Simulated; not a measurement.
Program: an electronic-structure code.

input.yaml

```yaml
crystal:
  periodic: [false, false, false]
  atoms:
    - { symbol: F, position_ang: [-2.4216, -0.029645, 0.348046] }
    - { symbol: B, position_ang: [-1.239924, 0.266892, 0.882162] }
    - { symbol: C, position_ang: [-0.091648, 0.791963, -0.017017] }
    - { symbol: Si, position_ang: [0.969387, -0.664265, -0.603909] }
    - { symbol: H, position_ang: [-1.118413, 0.058626, 2.059933] }
    - { symbol: H, position_ang: [0.581484, 1.457864, 0.536019] }
    - { symbol: H, position_ang: [-0.462522, 1.305195, -0.912474] }
    - { symbol: H, position_ang: [0.152243, -1.612598, -1.410106] }
    - { symbol: H, position_ang: [2.097176, -0.172538, -1.443826] }
    - { symbol: H, position_ang: [1.533806, -1.401495, 0.561181] }
magnetization:
  spin_polarized: true
  initial_magnetization: 1
basis:
  gaussian: { orbitals: "6-31G*" }
hamiltonian:
  xc: pbe0
  dispersion: d4
neb:
  order_check: false
  images: 1
  f_tol: 0.05
  max_iterations: 8
  initial_path: idpp
  climbing: true
  final_atoms:
    - { symbol: F, position_ang: [-2.36723866, 0.56042969, -0.29962602] }
    - { symbol: B, position_ang: [-1.40496069, 0.29463884, 0.57942092] }
    - { symbol: C, position_ang: [0.05289453, 0.73666049, 0.29139485] }
    - { symbol: Si, position_ang: [0.99167884, -0.66680916, -0.56872425] }
    - { symbol: H, position_ang: [-1.72900664, -0.33017622, 1.55390383] }
    - { symbol: H, position_ang: [0.59952556, 0.94692329, 1.21851314] }
    - { symbol: H, position_ang: [0.1012567, 1.61130991, -0.36858777] }
    - { symbol: H, position_ang: [1.00348833, -1.88587103, 0.28741049] }
    - { symbol: H, position_ang: [0.35119997, -1.00908178, -1.86870281] }
    - { symbol: H, position_ang: [2.40115107, -0.25802501, -0.82499337] }
```

Command:

```bash
$ dft run input.yaml --threads 1 --pin off --max-ram 2048MiB --backend cpu --events-out ev --progress --plain --runs-dir out
```

Task: What does the program answer?

Result: The program refused the input.

```
Error: a molecule whose nuclei and cores have a total charge of 40 cannot have a net charge of 0 together with 1 unpaired electrons
```

The PBE0-D4/6-31G* path search behind this (10 atoms in its input) lasted 0.08 s of wall time on one thread of AMD EPYC (Zen 3). The host was shared, so the time is rough. The program was a development build.
